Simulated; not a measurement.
Born–Oppenheimer molecular dynamics of C2H5FOSi (10 atoms, charge 0, multiplicity 1). It starts from a relaxed structure.

The calculation used UHF/STO-3G.

| Quantity | Value |
| --- | --- |
| ensemble | NVT, Nosé–Hoover chain |
| time step | 0.5 fs |
| steps asked | 400 |
| set temperature | 300 K |
| thermostat | time constant 100 fs, chain length 3 (defaults) |
| seed | 25978 |

Frames 1 fs apart, positions in Å, forces in eV/Å.

Velocities at 180.0 fs (Å/ps):

```
O 3.14 -2.75 -1.43
C -3.80 3.83 4.66
C -5.68 2.05 -4.88
F 1.00 0.30 -0.51
Si 1.77 -1.40 1.76
H 2.43 -10.02 -11.16
H 16.50 -2.06 5.88
H -11.14 17.24 -2.68
H -13.09 7.52 20.86
H 0.43 -5.76 -27.05
```

```xyz
10
Properties=species:S:1:pos:R:3:forces:R:3 time_fs=180.0 energy_less_start_eV=0.281 T=216
O -1.331 1.633 0.536 1.06 -1.02 0.44
C -0.535 0.801 1.183 -1.87 1.10 1.03
C 0.441 -0.166 0.548 1.72 1.39 -0.55
F 0.512 -1.354 1.269 -0.12 0.04 0.06
Si 0.070 -0.490 -1.265 -1.40 -0.33 -0.46
H -0.605 0.736 2.284 -0.01 0.19 -0.35
H 1.442 0.354 0.627 -0.88 -0.77 -0.09
H -1.070 -1.383 -1.242 0.57 0.47 -0.31
H -0.182 0.627 -2.162 0.19 -0.45 0.95
H 1.213 -1.161 -1.680 0.72 -0.62 -0.72
10
Properties=species:S:1:pos:R:3:forces:R:3 time_fs=181.0 energy_less_start_eV=0.233 T=264
O -1.328 1.629 0.535 0.86 -0.81 0.44
C -0.540 0.805 1.188 -1.46 0.77 0.14
C 0.436 -0.163 0.543 2.26 1.30 -0.05
F 0.513 -1.353 1.269 -0.21 0.18 -0.04
Si 0.072 -0.491 -1.264 -1.10 -0.46 -0.69
H -0.603 0.727 2.272 -0.11 0.22 0.38
H 1.453 0.348 0.633 -1.31 -0.82 -0.19
H -1.078 -1.363 -1.246 0.51 0.32 -0.28
H -0.195 0.633 -2.137 0.23 -0.33 0.80
H 1.217 -1.169 -1.710 0.32 -0.37 -0.50
10
Properties=species:S:1:pos:R:3:forces:R:3 time_fs=182.0 energy_less_start_eV=0.183 T=312
O -1.324 1.626 0.534 0.62 -0.55 0.41
C -0.546 0.810 1.193 -0.99 0.39 -0.65
C 0.433 -0.160 0.537 2.25 0.94 0.42
F 0.514 -1.353 1.268 -0.30 0.32 -0.14
Si 0.073 -0.493 -1.262 -0.49 -0.72 -0.88
H -0.602 0.720 2.263 -0.20 0.23 1.00
H 1.452 0.334 0.636 -1.23 -0.60 -0.24
H -1.082 -1.341 -1.252 0.31 0.08 -0.24
H -0.204 0.635 -2.104 0.23 -0.05 0.52
H 1.223 -1.181 -1.746 -0.20 -0.04 -0.20
10
Properties=species:S:1:pos:R:3:forces:R:3 time_fs=183.0 energy_less_start_eV=0.152 T=344
O -1.320 1.622 0.533 0.34 -0.26 0.35
C -0.552 0.815 1.197 -0.51 -0.03 -0.98
C 0.431 -0.155 0.533 1.72 0.35 0.82
F 0.514 -1.353 1.268 -0.39 0.45 -0.22
Si 0.074 -0.495 -1.261 0.18 -0.99 -0.98
H -0.603 0.715 2.264 -0.25 0.26 1.17
H 1.440 0.315 0.637 -0.65 -0.15 -0.24
H -1.083 -1.318 -1.262 0.03 -0.21 -0.19
H -0.212 0.637 -2.066 0.20 0.31 0.18
H 1.228 -1.194 -1.782 -0.66 0.28 0.11
10
Properties=species:S:1:pos:R:3:forces:R:3 time_fs=184.0 energy_less_start_eV=0.157 T=340
O -1.315 1.618 0.532 0.04 0.04 0.25
C -0.559 0.820 1.201 -0.05 -0.49 -0.73
C 0.431 -0.151 0.529 0.78 -0.39 1.12
F 0.515 -1.352 1.267 -0.46 0.55 -0.29
Si 0.075 -0.497 -1.260 0.69 -1.15 -1.03
H -0.606 0.712 2.276 -0.26 0.31 0.78
H 1.422 0.294 0.636 0.29 0.44 -0.18
H -1.083 -1.296 -1.273 -0.26 -0.47 -0.15
H -0.218 0.642 -2.026 0.17 0.65 -0.14
H 1.226 -1.203 -1.819 -0.95 0.50 0.35
10
Properties=species:S:1:pos:R:3:forces:R:3 time_fs=185.0 energy_less_start_eV=0.196 T=305
O -1.311 1.614 0.532 -0.26 0.35 0.14
C -0.566 0.825 1.204 0.38 -0.95 -0.12
C 0.432 -0.146 0.525 -0.17 -1.08 1.35
F 0.515 -1.351 1.266 -0.51 0.63 -0.32
Si 0.076 -0.500 -1.260 0.85 -1.11 -1.06
H -0.611 0.713 2.295 -0.24 0.38 0.07
H 1.407 0.277 0.634 1.23 0.98 -0.09
H -1.086 -1.280 -1.285 -0.44 -0.64 -0.11
H -0.222 0.653 -1.987 0.16 0.84 -0.35
H 1.216 -1.208 -1.851 -1.00 0.59 0.50
10
Properties=species:S:1:pos:R:3:forces:R:3 time_fs=186.0 energy_less_start_eV=0.222 T=280
O -1.306 1.610 0.532 -0.54 0.64 0.00
C -0.573 0.829 1.208 0.76 -1.34 0.49
C 0.432 -0.143 0.523 -0.59 -1.47 1.56
F 0.515 -1.349 1.265 -0.52 0.68 -0.33
Si 0.078 -0.503 -1.260 0.55 -0.80 -1.10
H -0.619 0.717 2.314 -0.20 0.42 -0.61
H 1.403 0.270 0.630 1.60 1.22 -0.05
H -1.093 -1.269 -1.299 -0.44 -0.66 -0.06
H -0.225 0.672 -1.952 0.20 0.77 -0.40
H 1.196 -1.208 -1.880 -0.81 0.53 0.52
10
Properties=species:S:1:pos:R:3:forces:R:3 time_fs=187.0 energy_less_start_eV=0.208 T=294
O -1.302 1.607 0.531 -0.80 0.90 -0.14
C -0.579 0.832 1.211 1.07 -1.63 0.83
C 0.433 -0.140 0.522 -0.18 -1.44 1.76
F 0.515 -1.347 1.264 -0.49 0.71 -0.30
Si 0.080 -0.506 -1.260 -0.18 -0.25 -1.13
H -0.629 0.726 2.328 -0.15 0.41 -1.00
H 1.414 0.274 0.626 1.10 1.04 -0.06
H -1.104 -1.264 -1.313 -0.26 -0.53 -0.02
H -0.226 0.698 -1.920 0.28 0.45 -0.32
H 1.169 -1.202 -1.903 -0.41 0.34 0.40
10
Properties=species:S:1:pos:R:3:forces:R:3 time_fs=188.0 energy_less_start_eV=0.192 T=310
O -1.298 1.604 0.531 -0.99 1.11 -0.28
C -0.584 0.834 1.216 1.30 -1.79 0.78
C 0.433 -0.139 0.523 0.73 -1.11 1.91
F 0.514 -1.345 1.262 -0.41 0.70 -0.23
Si 0.082 -0.509 -1.261 -1.16 0.45 -1.09
H -0.640 0.738 2.333 -0.09 0.33 -0.99
H 1.435 0.288 0.621 0.08 0.59 -0.11
H -1.117 -1.264 -1.327 0.04 -0.32 0.03
H -0.224 0.729 -1.891 0.37 -0.02 -0.19
H 1.137 -1.194 -1.923 0.12 0.05 0.18
10
Properties=species:S:1:pos:R:3:forces:R:3 time_fs=189.0 energy_less_start_eV=0.218 T=287
O -1.295 1.602 0.530 -1.12 1.24 -0.40
C -0.588 0.834 1.220 1.45 -1.81 0.34
C 0.433 -0.139 0.525 1.58 -0.68 1.92
F 0.514 -1.343 1.261 -0.31 0.63 -0.12
Si 0.083 -0.513 -1.262 -2.13 1.16 -0.94
H -0.652 0.753 2.328 -0.04 0.21 -0.59
H 1.457 0.308 0.615 -0.90 0.08 -0.12
H -1.131 -1.268 -1.342 0.35 -0.08 0.08
H -0.218 0.759 -1.864 0.44 -0.49 -0.08
H 1.107 -1.184 -1.941 0.67 -0.25 -0.08
10
Properties=species:S:1:pos:R:3:forces:R:3 time_fs=190.0 energy_less_start_eV=0.271 T=238
O -1.293 1.600 0.529 -1.17 1.28 -0.47
C -0.591 0.833 1.226 1.51 -1.70 -0.39
C 0.435 -0.139 0.528 2.00 -0.32 1.75
F 0.513 -1.340 1.260 -0.17 0.50 0.03
Si 0.083 -0.515 -1.263 -2.78 1.69 -0.74
H -0.664 0.770 2.318 0.00 0.06 0.08
H 1.470 0.328 0.608 -1.49 -0.30 -0.08
H -1.141 -1.272 -1.355 0.58 0.11 0.12
H -0.209 0.785 -1.838 0.46 -0.85 -0.04
H 1.083 -1.177 -1.959 1.06 -0.47 -0.27
10
Properties=species:S:1:pos:R:3:forces:R:3 time_fs=191.0 energy_less_start_eV=0.300 T=210
O -1.291 1.599 0.528 -1.14 1.24 -0.50
C -0.593 0.830 1.230 1.46 -1.51 -1.12
C 0.438 -0.139 0.533 1.88 -0.10 1.43
F 0.512 -1.337 1.258 -0.03 0.30 0.23
Si 0.083 -0.518 -1.265 -2.91 1.92 -0.58
H -0.677 0.788 2.309 0.04 -0.08 0.74
H 1.470 0.346 0.601 -1.55 -0.49 0.01
H -1.145 -1.275 -1.367 0.66 0.22 0.16
H -0.195 0.803 -1.812 0.42 -1.01 -0.08
H 1.069 -1.175 -1.981 1.15 -0.50 -0.28
```

Of the whole run (200 fs, mean temperature of the second half 223 K): The conserved energy stayed within 0.25 meV per atom of its start (net change 0.17 meV per atom), so the integration is sound. The mean temperature of the second half is 26 % below the set value. A run of 0.2 ps of so small a system gives no equilibrium averages. Limits of this set-up: minimal basis.

Time of the run: 8.2 min on 1 thread of Arm Neoverse N1, on a shared host, peak memory 0.09 GiB.
